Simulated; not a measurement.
C2H4BNO (`BC(=O)N=C`), one more setting.

```yaml
crystal:
  periodic: [false, false, false]
  atoms:
    - {symbol: B, position_ang: [1.011222, 0.876024, -1.256087]}
    - {symbol: C, position_ang: [0.338273, -0.121942, -0.304570]}
    - {symbol: O, position_ang: [0.358978, -0.634143, -1.455730]}
    - {symbol: N, position_ang: [-0.028448, -0.676865, 0.820458]}
    - {symbol: C, position_ang: [-1.070928, -0.696569, 1.519348]}
    - {symbol: H, position_ang: [0.328584, 1.746737, -1.709404]}
    - {symbol: H, position_ang: [2.203904, 0.887034, -1.311783]}
    - {symbol: H, position_ang: [-1.994542, -0.205596, 1.208689]}
    - {symbol: H, position_ang: [-1.058643, -1.220879, 2.471980]}
basis:
  gaussian: {orbitals: aug-pcseg-2, nuclear_model: gaussian}
total_charge: -1
magnetization: {spin_polarized: true, initial_magnetization: 1}
hamiltonian: {xc: {name: BLYP}}
output: {forces: true}
```

```sh
$ dft run in.yaml --threads 2 --pin off --events-out ev --progress --plain --max-ram 4352MiB
```

Shortened log:

```
Functional definition: BLYP
1223 factors; their error is unknown
mean field evaluation 1: about -6342.6258 eV, gradient 4.2e1 eV
mean field evaluation 2: about -6273.5600 eV, gradient 1.0e2 eV
mean field evaluation 4: about -6351.1552 eV, gradient 1.1e1 eV
mean field evaluation 8: about -6351.4490 eV, gradient 6.4e0 eV
mean field evaluation 16: about -6351.7958 eV, gradient 3.7e-1 eV
mean field evaluation 32: about -6350.6524 eV, gradient 7.5e0 eV
mean field evaluation 64: about -6351.7410 eV, gradient 3.0e-1 eV
mean field evaluation 96: about -6351.7705 eV, gradient 2.3e-1 eV
a density is far from that of the atoms, so the factors are made again for it
2026 factors; integrals over basis functions are off by at most 8.5e-4 eV
mean field -6351.79695661 eV, -233.4242327528 hartree, gradient 9.6e-6 eV, S^2 0.751109; 0 other end points of the search recorded, 0 dependent functions left out
reference -6351.79737897 eV, -233.4242482744 hartree; 19, 18 occupied and 303, 304 virtual orbitals, 2026 factors
Total energy: -6351.79737897 eV, -233.4242482744 hartree
Atom 0 at     1.011222     0.876024    -1.256087 Å, force    -0.170707     0.284196     0.159449 eV/Å
Atom 1 at     0.338273    -0.121942    -0.304570 Å, force    -0.309894     0.931460     2.402571 eV/Å
Atom 2 at     0.358978    -0.634143    -1.455730 Å, force     0.331147    -1.303726    -2.302196 eV/Å
Atom 3 at    -0.028448    -0.676865     0.820458 Å, force     2.958063    -0.253861    -2.474827 eV/Å
Atom 4 at    -1.070928    -0.696569     1.519348 Å, force    -2.760109    -0.064073     2.305664 eV/Å
Atom 5 at     0.328584     1.746737    -1.709404 Å, force     0.069367     0.177212    -0.215569 eV/Å
Atom 6 at     2.203904     0.887034    -1.311783 Å, force     0.192767     0.082195    -0.115866 eV/Å
Atom 7 at    -1.994542    -0.205596     1.208689 Å, force    -0.134782     0.172337     0.081797 eV/Å
Atom 8 at    -1.058643    -1.220879     2.471980 Å, force    -0.175853    -0.025739     0.158976 eV/Å
Dipole moment:     0.332320    -0.168003    -1.528719 e Å
```

Hardware: 2 threads of an Arm Neoverse V2 on a shared host. Wall time 2.5 min, peak host memory 1.8 GiB.
